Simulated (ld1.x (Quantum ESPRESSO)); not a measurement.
**Pseudopotential generation for plutonium (Pu): PAW, PBEsol, scalar-relativistic.**

- Element: plutonium
- Generator: ld1.x (Quantum ESPRESSO) 7.5
- Type: PAW
- Functional: PBEsol
- Relativity: scalar-relativistic
- Frozen core: [Xe] 4f14 5d10
- Valence charge: 16
- Reference configuration: 5f6 6s2 6p6 6d0 7s2 7p0
- Partial waves: 6s (bound): rcut 1.80, rcutus 2.20 bohr; 7s (bound): rcut 1.80, rcutus 2.20 bohr; 6p (bound): rcut 2.30, rcutus 4.06 bohr; 7p (bound, empty): rcut 2.30, rcutus 4.06 bohr; 6d (bound, empty): rcut 3.05, rcutus 3.55 bohr; 6d channel at 4.6 Ry: rcut 3.05, rcutus 3.55 bohr; 5f (bound): rcut 1.30, rcutus 1.70 bohr; 5f channel at 0.9 Ry: rcut 1.30, rcutus 1.70 bohr
- Local potential: all-electron potential smoothed inside 1.60 bohr (lloc = -1)
- Core correction: Bessel-smoothed model core inside 1.30 bohr
- Augmentation charge: BESSEL, radius 1.10 bohr

Poles of the logarithmic derivatives, all-electron (AE) and pseudo (PS). s: poles at 0.3, 3.4 (AE) and 0.3, 2.8 (PS) Ry. p: poles at -1.6, 1.1, 4.6 (AE) and -1.6, 0.5, 1.3, 4.8 (PS) Ry. d: poles at 0.1, 2.5 (AE) and 0.1, 2.4 (PS) Ry. f: poles at -0.1, 1.7, 4.6 (AE) and -0.1, 1.7, 4.6 (PS) Ry. Test radius 4.37 bohr.

* Configuration tests: test run stopped at test 6 of 7 (negative rho)
* Lowest eigenvalue of the overlap operator: -0.25 (s channel); it is negative, so in a basis up to 400 Ry S is not positive definite and the file is unfit for use

The ghost test of this file was not conclusive. Its overlap operator is not positive definite in a basis up to 400 Ry (lowest eigenvalue s -0.25), so the file is unfit for use: the generalised eigenproblem breaks down once the basis is large enough, and its test numbers describe a broken file.

Timing: the calculation behind this took 3 s on one thread (processor not recorded).
